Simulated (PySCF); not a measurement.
Geometry (Å), atoms numbered from 1 in this order:
```xyz
23

Si   -0.0122   -0.0670    0.0026
O     0.2264   -0.1026    1.9618
C    -0.4250    0.8268    2.8287
C     1.3101   -0.7910    2.5866
H    -1.2885    1.2301    2.2929
H     0.2699    1.6362    3.0959
H    -0.7572    0.2841    3.7255
H     2.1277   -0.0866    2.7977
H     0.9357   -1.2463    3.5148
H     1.6482   -1.5696    1.8973
O    -0.2561   -0.0775   -1.9552
C     0.3625    0.8745   -2.8200
C    -1.2666   -0.8512   -2.6012
H     1.1473    1.3800   -2.2514
H    -0.3877    1.6022   -3.1632
H     0.8011    0.3354   -3.6724
H    -2.1094   -0.2009   -2.8776
H    -0.8256   -1.3193   -3.4933
H    -1.5959   -1.6208   -1.8981
Cl    2.1308    0.0173   -0.2850
Cl   -2.1552   -0.1345    0.2897
Cl   -0.0848    2.0980    0.0213
Cl    0.0617   -2.2277   -0.0194
```

PySCF 2.14.0 with density-fitted response routines calculation with PBE0/pcSseg-1 with gauge-including orbitals and PBE0-D3(BJ)/def2-SVP geometry; a single conformation, in vacuum, one averaged value for each set of equivalent atoms, no relativistic terms.

Shifts are taken against calculated references (same method and geometry level): TMS for $^{13}$C and $^{1}$H and $^{29}$Si; $^{17}$O vs H2O; HCl for $^{35}$Cl.

```json
{"atoms": "O2/O11", "nucleus": "$^{17}$O", "count": "2", "Hirshfeld charge": "-0.03", "δ (ppm)": "65.3"}
{"atoms": "Si1", "nucleus": "$^{29}$Si", "count": "1", "Hirshfeld charge": "0.36", "δ (ppm)": "-106.7"}
{"atoms": "Cl20/Cl21/Cl22/Cl23", "nucleus": "$^{35}$Cl", "count": "4", "Hirshfeld charge": "-0.19", "δ (ppm)": "?"}
{"atoms": "H5/H6/H7/H8/H9/H10/H14/H15/H16/H17/H18/H19", "nucleus": "$^{1}$H", "count": "12", "Hirshfeld charge": "0.05", "δ (ppm)": "3.87"}
{"atoms": "C3/C4/C12/C13", "nucleus": "$^{13}$C", "count": "4", "Hirshfeld charge": "-0.03", "δ (ppm)": "?"}
```

Problem. Estimate the values marked ?.

Solution. 
- C3/C4/C12/C13: 63.2 ppm, carbon bonded to O, 3 H
- Cl20/Cl21/Cl22/Cl23: 278 ppm, chlorine bonded to Si

Shifts are as computed. Against solution values, carbons near 30 ppm lie about +2 ppm off and those near 130 ppm about +5 ppm. Of 1313 compounds with measured shifts, 239 miss one by over three times the rms of a fit or turn the order of signals round; such compounds aren't used in these exercises. The averaged H atoms aren't alike in the static structure (σ from 26 to 28 ppm); the average presumes fast exchange among these sites. Experimental scales use liquid or dissolved standards, which lie at an offset from isolated H2O (liquid H2O: subtract about 36 ppm).

The PBE0/pcSseg-1 NMR shielding run behind this (23 atoms in its input) took 91 s of wall time on 2 threads of Intel Xeon Platinum 8259CL, with a peak memory of 2.3 GiB. The host was shared with other jobs.
